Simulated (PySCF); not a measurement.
**Structure revision by computed shifts**

A compound C$_{4}$H$_{6}$F$_{2}$O$_{2}$Si gives the data below (simulated from a calculation) and was assigned the structure `COC1=C[C@@H](F)[Si@H](F)O1`.

13C{1H} NMR (computed): δ 205.8 (C), 60.7 (CH), 58.8 (CH2, 2C).

1H NMR (400 MHz, computed): δ 4.97 (m, 1H), 4.45 (m, 1H), 3.56 (m, 2H), 3.33 (m, 2H).

Computational details: geometry: GFN2-xTB, shielding tensors at PBE0/pcSseg-1 (GIAO), in PySCF 2.14.0 with density-fitted response routines (non-relativistic Hamiltonian, one computed conformer, no solvent, averaged over atoms made equivalent by symmetry, fast rotation or ring inversion).

Scale: 1H, 13C against TMS (reference shieldings calculated alike).

**Question.** Compare with the shifts computed for the proposed structure, pairing carbons in order of shift.

**Answer.** Numbering as in the mapped SMILES `[CH3:1][O:2][C:3]1=[CH:4][C@@H:5]([F:6])[Si@H:7]([F:8])[O:9]1`. Each H is labelled by its parent atom.

| atom | computed for proposal | given list | difference |
| --- | --- | --- | --- |
| C3 | 172.0 | 205.8 | -33.8 |
| C5 | 93.3 | 60.7 | +32.6 |
| C4 | 81.7 | 58.8 | +22.9 |
| C1 | 55.8 | 58.8 | -3.0 |

The rms difference is 26.2 ppm and the largest -33.8 ppm at C3 (alkene carbon bearing oxygen). The proposal also would give 4 carbon signals, not 3. The carbon types in order of shift don't match either: C, CH, CH, CH3 for the proposal against C, CH, CH2, CH2 in the data. The proposal doesn't fit.

**Question.** Which isomer fits?

**Answer.** SMILES O=C1CC(O[SiH](F)F)C1.

Carbon types of the structure: 1 × C, 1 × CH, 2 × CH2, leaving 1 H on heteroatoms. δC 205.8: ketone carbonyl carbon; low-lying n→π* states of the double bond to the heteroatom give a large paramagnetic term (-272 ppm). δC 60.7: sp3 CH bonded to O; deshielded by the electronegative neighbour. δC 58.8: sp3 CH2 α to a carbonyl; the adjacent C=O deshields it moderately. δH 4.97: hydrogen on an sp3 CH bonded to O; its carbon carries O, which withdraws density.

Other isomers checked: C=C1O[SiH2][C@@H](C(F)F)O1 (rms 36.4 ppm); O=CO[C@@]1(F)[SiH2]C[C@@H]1F (rms 41.9 ppm).

This is the structure that produced the data.

Splittings by 19F in the carbon and heteronuclear signals aren't shown, as no couplings were computed. Shifts are as computed. Against solution values, carbons near 30 ppm lie about +3 ppm off and those near 130 ppm about +5 ppm. Of 1309 compounds with measured shifts, 239 miss one by over three times the rms of a fit or turn the order of signals round; such compounds aren't used in these exercises. No couplings were computed; multiplicities are counted from neighbouring protons, with m where these are inequivalent, close in shift, in a saturated or five-membered ring or joined by F or P, and br s for small geminal =CH2 splittings.

Cost: 4 timed runs behind this (PBE0/pcSseg-1 NMR shielding; inputs of 15 atoms) needed 54 to 57 s of wall time each, on one thread of Arm Neoverse N1. The hosts were shared with other jobs.
